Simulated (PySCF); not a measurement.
A PySCF script (with the pyscf-properties extension) for the NMR shieldings of SMILES FC1=C[C@@H](CS)[GeH2][CH2]1, C5H9FGeS, on a GFN2-xTB geometry:

```python
import basis_set_exchange as bse
import numpy as np
from pyscf import gto, dft
from pyscf.prop import nmr

atoms = """
F    -2.646080   -1.738179    0.872659
C    -1.688370   -0.850594    0.518619
C    -0.557442   -0.760106    1.198226
C     0.475193    0.239976    0.768586
C     1.840745   -0.414909    0.626059
S     3.149421    0.805700    0.277403
Ge   -0.301380    0.967246   -0.930666
C    -2.009477    0.003482   -0.662878
H    -0.361824   -1.385767    2.055675
H     0.555835    1.020890    1.532092
H     2.146722   -0.890329    1.559381
H     1.846629   -1.161006   -0.169912
H     2.699549    1.157287   -0.928969
H     0.436992    0.503452   -2.161132
H    -0.425818    2.461738   -1.013390
H    -2.326860   -0.615889   -1.502244
H    -2.840832    0.669039   -0.424392
"""
names = dict.fromkeys(["F", "C", "S", "Ge", "H"], "pcSseg-1")
basis = {el: gto.basis.parse(bse.get_basis(n, elements=[el], fmt="nwchem")) for el, n in names.items()}
mol = gto.M(atom=atoms, basis=basis, charge=0, verbose=0)
mf = dft.RKS(mol, xc="PBE0")
mf.grids.level = 2
mf.grids.alignment = dft.numint.BLKSIZE   # the property module wants whole blocks of grid points
mf.conv_tol = 1e-9
mf.kernel()

calc = nmr.RKS(mf)   # GIAO
C = mf.mo_coeff
Co = C[:, mf.mo_occ > 0]
resp = mf.gen_response(singlet=True, hermi=2)
def vind(x):   # induced exchange potential for any number of trial vectors
    d = np.einsum("pi,xij,qj->xpq", C, 2 * x.reshape(-1, C.shape[1], Co.shape[1]), Co, optimize=True)
    return np.einsum("xpq,pi,qj->xij", resp(d - d.transpose(0, 2, 1)), C, Co, optimize=True).ravel()
mo1, _ = nmr.rhf.solve_mo1(calc, with_cphf=vind)
sigma = calc.kernel(mo1)
for i, s in enumerate(sigma):   # ppm
    w = np.linalg.eigvalsh((s + s.T) / 2)
    print("%2d %-2s iso %8.1f  s11 %8.1f  s22 %8.1f  s33 %8.1f" % (i, mol.atom_pure_symbol(i), w.mean(), *w))
```

Q: What does it print?

A: 
```
 0 F  iso    268.3  s11    158.7  s22    289.6  s33    356.5
 1 C  iso     14.5  s11    -76.6  s22     46.0  s33     74.1
 2 C  iso     70.5  s11    -14.8  s22     93.8  s33    132.6
 3 C  iso    143.6  s11    118.2  s22    140.1  s33    172.7
 4 C  iso    151.3  s11    133.0  s22    150.7  s33    170.2
 5 S  iso    579.9  s11    425.0  s22    522.5  s33    792.4
 6 Ge iso   1454.8  s11   1384.7  s22   1418.8  s33   1561.0
 7 C  iso    171.7  s11    153.5  s22    166.5  s33    195.2
 8 H  iso     26.4  s11     23.3  s22     27.6  s33     28.3
 9 H  iso     28.8  s11     25.0  s22     28.0  s33     33.4
10 H  iso     29.2  s11     22.9  s22     28.8  s33     36.0
11 H  iso     29.1  s11     24.2  s22     29.3  s33     33.9
12 H  iso     30.1  s11     22.0  s22     31.3  s33     37.2
13 H  iso     27.7  s11     20.8  s22     23.8  s33     38.4
14 H  iso     27.2  s11     20.4  s22     22.0  s33     39.2
15 H  iso     29.8  s11     24.8  s22     27.2  s33     37.3
16 H  iso     29.7  s11     24.7  s22     27.0  s33     37.4
```

These numbers come from an equivalent density-fitted implementation of the same equations, which agrees with the script to about 0.01 ppm for H and up to a few tenths of a ppm for heavy atoms, so last digits may differ.

Relativistic effects, spin–orbit coupling among them, are left out; they matter for Ge and for the light atoms bonded to it.

Size and cost of the density-fitted run: 212 basis functions, 48 s wall time on 1 thread of an Arm Neoverse V1, shared host; peak memory 1 GiB.
